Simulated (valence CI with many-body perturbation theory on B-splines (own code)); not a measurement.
# Energy levels of Md LXXXVII

Computed by relativistic CI+MBPT: five valence electrons over a frozen Dirac-Fock core [Ne], a basis of 11 s, 11 p, 10 d, 8 f, 5 g, 2 h functions for each j, with the one-electron correlation potential Σ1, the two-electron term Σ2, the three-electron term Σ3, Breit, model QED; selected CI, second order for the rest, scaled by the run's own slope (own B-spline code, finite nucleus).

No measured spectrum was set against this ion. As an estimate, large intervals hold to a few tenths of a per cent, small ones and those within an open d or f shell to about a per cent. Among the levels kept, up to 3500 cm⁻¹ of a level comes from second order outside the variational space, and about a tenth of that is noise between levels of different J, which matters for small intervals.

Levels 91 to 135 of 175, with energies above the lowest level, (3s^2 3p1/2^2 3p3/2) J=3/2. "Leading %" is the weight of the configuration and term that name the level; weights of strongly mixed levels are sums over their largest components and can fall short. In the jj column 3d3/2^4 stands for four electrons in 3d with j = 3/2.

```tsv
No.	Configuration	Term	J	E (eV)	Leading %	Leading jj	Second component
91	3s.3p3.3d	4D°	5/2	4013.0	24	3s 3p1/2 3p3/2^2 3d3/2 (94 %)	18 % 3s.3p3.3d 4P°
92	3s2.3p2.3d	2F	7/2	4027.9	50	3s^2 3p3/2^2 3d5/2 (99 %)	39 % 3s2.3p2.3d 4D
93	3s.3p3.3d	4F°	3/2	4028.5	36	3s 3p1/2 3p3/2^2 3d3/2 (92 %)	15 % 3s.3p3.3d 2D°
94	3s2.3p2.3d	4F	9/2	4029.6	65	3s^2 3p3/2^2 3d5/2 (99 %)	34 % 3s2.3p2.3d 2G
95	3s.3p3.3d	2G°	7/2	4032.5	55	3s 3p1/2 3p3/2^2 3d3/2 (96 %)	13 % 3s.3p3.3d 4D°
96	3s.3p3.3d	4P°	3/2	4034.0	27	3s 3p1/2 3p3/2^2 3d3/2 (85 %)	15 % 3s.3p3.3d 4D°
97	3s.3p3.3d	2F°	5/2	4034.1	28	3s 3p1/2 3p3/2^2 3d3/2 (99 %)	19 % 3s.3p3.3d 2D°
98	3s.3p3.3d	2F°	5/2	4037.8	34	3s 3p1/2 3p3/2^2 3d3/2 (92 %)	11 % 3s.3p3.3d 4G°
99	3s2.3p2.3d	2P	1/2	4046.7	63	3s^2 3p3/2^2 3d5/2 (99 %)	22 % 3s2.3p2.3d 2S
100	3s.3p3.3d	2D°	5/2	4060.1	12	3s 3p1/2 3p3/2^2 3d3/2 (66 %)	11 % 3s.3p3.3d 4D°
101	3s.3p3.3d	2P°	3/2	4066.3	14	3s 3p1/2 3p3/2^2 3d3/2 (71 %)	11 % 3s.3p3.3d 4D°
102	3s.3p3.3d	4D°	1/2	4072.0	52	3s 3p1/2 3p3/2^2 3d3/2 (90 %)	32 % 3s.3p3.3d 2P°
103	3p5	2P°	3/2	4073.9	18	3s 3p1/2 3p3/2^2 3d3/2 (41 %)	12 % 3s2.3p.3d2 4D°
104	3s2.3p2.3d	2D	5/2	4074.7	73	3s^2 3p3/2^2 3d5/2 (99 %)	18 % 3s2.3p2.3d 4D
105	3s.3p3.3d	2P°	1/2	4078.5	28	3s 3p1/2 3p3/2^2 3d3/2 (84 %)	16 % 3s.3p3.3d 2S°
106	3s2.3p2.3d	2P	3/2	4088.7	45	3s^2 3p3/2^2 3d5/2 (98 %)	24 % 3s2.3p2.3d 2D
107	3s2.3p2.3d	2D	5/2	4095.7	51	3s^2 3p3/2^2 3d5/2 (98 %)	23 % 3s2.3p2.3d 4P
108	3s2.3p.3d2	2G°	7/2	4107.9	29	3s^2 3p3/2 3d3/2^2 (81 %)	22 % 3s2.3p.3d2 2F°
109	3s2.3p.3d2	4F°	5/2	4126.3	17	3s^2 3p3/2 3d3/2^2 (52 %)	14 % 3s.3p3.3d 2F°
110	3s2.3p.3d2	4D°	1/2	4129.5	37	3s^2 3p3/2 3d3/2^2 (53 %)	14 % 3s2.3p.3d2 2P°
111	3s2.3p.3d2	4D°	3/2	4136.6	12	3s^2 3p3/2 3d3/2^2 (55 %)	12 % 3s2.3p.3d2 4F°
112	3s2.3p.3d2	2P°	3/2	4160.6	20	3s^2 3p3/2 3d3/2^2 (55 %)	14 % 3s.3p3.3d 2D°
113	3s.3p2.3d2	6F	3/2	4269.6	16	3s 3p1/2 3p3/2 3d3/2^2 (77 %)	15 % 3s.3p2.3d2 4D
114	3s.3p3.3d	6D°	9/2	4275.5	46	3s 3p1/2 3p3/2^2 3d5/2 (96 %)	25 % 3s.3p3.3d 4G°
115	3s.3p3.3d	4D°	7/2	4281.5	45	3s 3p1/2 3p3/2^2 3d5/2 (96 %)	25 % 3s.3p3.3d 6D°
116	3s.3p2.3d2	6F	1/2	4283.7	48	3s 3p1/2 3p3/2 3d3/2^2 (93 %)	29 % 3s.3p2.3d2 4D
117	3s.3p2.3d2	6G	5/2	4288.6	23	3s 3p1/2 3p3/2 3d3/2^2 (89 %)	11 % 3s.3p2.3d2 4F
118	3s.3p2.3d2	4G	7/2	4307.3	23	3s 3p1/2 3p3/2 3d3/2^2 (98 %)	20 % 3s.3p2.3d2 6G
119	3s.3p3.3d	4G°	11/2	4311.2	97	3s 3p1/2 3p3/2^2 3d5/2 (97 %)	
120	3s.3p3.3d	4F°	9/2	4313.6	60	3s 3p1/2 3p3/2^2 3d5/2 (96 %)	29 % 3s.3p3.3d 2G°
121	3s.3p3.3d	4D°	1/2	4314.7	40	3s 3p1/2 3p3/2^2 3d5/2 (90 %)	22 % 3s.3p3.3d 2P°
122	3p4.3d	4D	3/2	4319.6	14	3s 3p1/2 3p3/2 3d3/2^2 (53 %)	11 % 3s.3p2.3d2 6F
123	3p4.3d	2F	7/2	4326.1	22	3p1/2^2 3p3/2^2 3d3/2 (66 %)	20 % 3p4.3d 2G
124	3s.3p2.3d2	2G	9/2	4326.8	27	3s 3p1/2 3p3/2 3d3/2^2 (99 %)	19 % 3s.3p2.3d2 2H
125	3p4.3d	4P	1/2	4329.2	34	3p1/2^2 3p3/2^2 3d3/2 (65 %)	14 % 3p4.3d 2P
126	3s.3p3.3d	4D°	5/2	4333.5	35	3s 3p1/2 3p3/2^2 3d5/2 (92 %)	15 % 3s.3p3.3d 4P°
127	3p4.3d	4D	5/2	4336.7	22	3p1/2^2 3p3/2^2 3d3/2 (70 %)	17 % 3p4.3d 2F
128	3s.3p3.3d	4D°	3/2	4343.4	35	3s 3p1/2 3p3/2^2 3d5/2 (96 %)	22 % 3s.3p3.3d 2D°
129	3s.3p3.3d	2S°	1/2	4344.0	44	3s 3p1/2 3p3/2^2 3d5/2 (94 %)	32 % 3s.3p3.3d 2P°
130	3s.3p3.3d	2F°	7/2	4344.8	47	3s 3p1/2 3p3/2^2 3d5/2 (82 %)	14 % 3s.3p3.3d 4D°
131	3s.3p3.3d	4D°	5/2	4345.4	29	3s 3p1/2 3p3/2^2 3d5/2 (85 %)	19 % 3s.3p3.3d 4P°
132	3p4.3d	2D	3/2	4346.8	22	3s 3p1/2 3p3/2 3d3/2^2 (61 %)	14 % 3s.3p2.3d2 4F
133	3s.3p3.3d	2P°	3/2	4355.3	45	3s 3p1/2 3p3/2^2 3d5/2 (80 %)	16 % 3s.3p3.3d 4S°
134	3s.3p3.3d	2G°	9/2	4355.3	42	3s 3p1/2 3p3/2^2 3d5/2 (59 %)	17 % 3s2.3p.3d2 4G°
135	3s.3p3.3d	4D°	7/2	4357.6	19	3s 3p1/2 3p3/2^2 3d5/2 (73 %)	12 % 3s.3p3.3d 2G°
```

Timing: the run behind this took 2.5 min of wall time on one thread of Arm Neoverse V1. The host was shared, so the time is rough.
